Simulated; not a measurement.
Mc, configuration [Rn] 5f14 6d10 7s2 7p3 (a chosen configuration; the ground configuration is not known). Calculated with a radial shooting solver on a logarithmic mesh with Libxc functionals: scalar-relativistic Kohn-Sham, PBEsol, spin-polarised, spherical densities, finite nucleus; open shells are filled with parallel spins first (spin-orbit coupling, left out, can overturn this in heavy ions); Fermi nuclear charge, rms radius 6.1 fm (estimated from 0.836 A^(1/3) + 0.57 fm).

Radial electron density D(r) = 4 pi r^2 rho(r):

| r (bohr) | D(r) (e/bohr) | spin D(r) |
|---|---|---|
| 0.0008282 | 67.88 | -0.000211 |
| 0.001141 | 90.44 | -0.000261 |
| 0.001583 | 117.3 | -0.000293 |
| 0.00218 | 144.9 | -0.000259 |
| 0.003003 | 169.3 | -0.0000658 |
| 0.004135 | 184.0 | 0.000466 |
| 0.005695 | 183.2 | 0.00165 |
| 0.007842 | 167.9 | 0.00395 |
| 0.01089 | 152.9 | 0.00785 |
| 0.01499 | 164.3 | 0.0125 |
| 0.02065 | 208.5 | 0.0149 |
| 0.02843 | 243.2 | 0.00938 |
| 0.03916 | 220.5 | -0.00247 |
| 0.05392 | 192.1 | -0.000973 |
| 0.07485 | 231.5 | 0.0200 |
| 0.1031 | 226.7 | 0.0103 |
| 0.142 | 168.2 | 0.00390 |
| 0.1955 | 190.2 | 0.0371 |
| 0.2692 | 140.5 | -0.00226 |
| 0.3708 | 79.56 | 0.0691 |
| 0.5106 | 80.48 | 0.000366 |
| 0.7088 | 48.57 | 0.110 |
| 0.9761 | 27.58 | 0.136 |
| 1.344 | 15.78 | -0.0899 |
| 1.851 | 7.215 | 0.610 |
| 2.549 | 2.918 | 1.24 |
| 3.511 | 1.118 | 0.901 |
| 4.873 | 0.3004 | 0.290 |
| 6.711 | 0.04337 | 0.0432 |
| 9.242 | 0.002545 | 0.00254 |

D(r) has 5 maxima, at r = 0.00478, 0.0296, 0.0871, 0.203, 0.468 bohr, and minima at 0.0116, 0.0531, 0.148, 0.386 bohr, inside which lie 1.77, 10.48, 30.18, 62.90 electrons.

Run time: the calculation behind this took 0.38 s of wall time on one thread (processor not recorded).
